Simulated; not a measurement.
Values are calculated unless marked as measured or tabulated.
All-electron atom: the vanadium ion V+ in [Ar] 3d4 (the NIST ground configuration).

Level of theory: scalar-relativistic Kohn-Sham, BLYP, spin-polarised, spherical densities, finite nucleus; open shells are filled with parallel spins first; Fermi nuclear charge, rms radius 3.6002 fm (a radial shooting solver on a logarithmic mesh with Libxc functionals).

Energy parts (eV):
| part | energy |
|---|---|
| total | -25826.832 |
| kinetic | 26067.686 |
| electron-nucleus | -61406.877 |
| Hartree | 10752.164 |
| exchange-correlation | -1239.805 |

Orbitals (lengths in bohr, moments of r in powers of bohr; r(max) is where P^2 peaks):
orbital,occ.,eigenvalue (eV),<r^4>,<1/r>,<r>,r(max)
1s down,1,-5369.072,0.00009064,22.84,0.06643,0.04349
1s up,1,-5369.055,0.00009065,22.84,0.06643,0.04349
2s up,1,-604.6338,0.02226,4.795,0.3085,0.2556
2s down,1,-603.5510,0.02211,4.801,0.3081,0.2555
2p up,3,-505.3265,0.01766,4.700,0.2742,0.2079
2p down,3,-504.4918,0.01751,4.705,0.2738,0.2078
3s up,1,-73.8274,1.823,1.477,0.9553,0.8212
3s down,1,-70.5419,1.852,1.473,0.9574,0.8213
3p up,3,-47.8827,2.800,1.337,1.029,0.8480
3p down,3,-44.6709,2.906,1.331,1.035,0.8485
4s up,0,-9.8749,198.3,0.4164,3.123,2.655
3d up,4,-9.7006,26.88,0.9163,1.521,0.9150
4p up,0,-6.0052,542.8,0.3252,3.965,3.298

The highest occupied level is 3d up at -9.701 eV. The configuration is held as typed, so some empty levels lie below it. Spin moment in Bohr magnetons: 4. The density falls to 0.001 e/bohr^3 at r = 3.63 bohr. The electron density at the nucleus is 9944 e/bohr^3 (large components only). Summed over all electrons, <r^2> = 22.93 bohr^2, which gives a Langevin (diamagnetic) susceptibility term of -18.2 x 10^-6 cm^3/mol. The spin density at the nucleus is -0.747 e/bohr^3 (1s -0.007, 2s -1.043, 3s 0.303). For comparison, the ionisation energy in NIST's Atomic Spectra Database is 14.63 eV (measured). In exact Kohn-Sham theory the highest level is minus the ionisation energy, but local and semilocal functionals leave it too shallow, through self-interaction and a potential that decays too fast; potentials with the right tail come closer.

Cost: the run behind this took 0.23 s of wall time on one thread (processor not recorded).
